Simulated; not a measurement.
Results of a calculation; reference values are marked as such.
Task: The francium ion Fr3+ is in [Hg] 6p(1/2: 2, 3/2: 2). Level of theory: Dirac Kohn-Sham, relativistic LDA (MacDonald-Vosko exchange, VWN5 correlation), spin-unpolarised, spherical densities, finite nucleus; Fermi nuclear charge, rms radius of each element as measured or else 0.836 A^(1/3) + 0.57 fm (a radial shooting solver on a logarithmic mesh with Libxc functionals). Sub-shells are occupied by j as written (lower j first in brackets). One electron is removed from 6s1/2, 6p1/2, 6p3/2, 5d5/2 in turn, with full relaxation. Which removal costs least, and what does each cost?

Result: 6p3/2 40.381 eV; 6p1/2 46.352 eV; 6s1/2 60.369 eV; 5d5/2 91.500 eV. The 6p3/2 electron leaves first.

Time and hardware: 5 timed runs behind this took 0.22 to 0.23 s of wall time each (median 0.22 s), on one thread (processor not recorded).
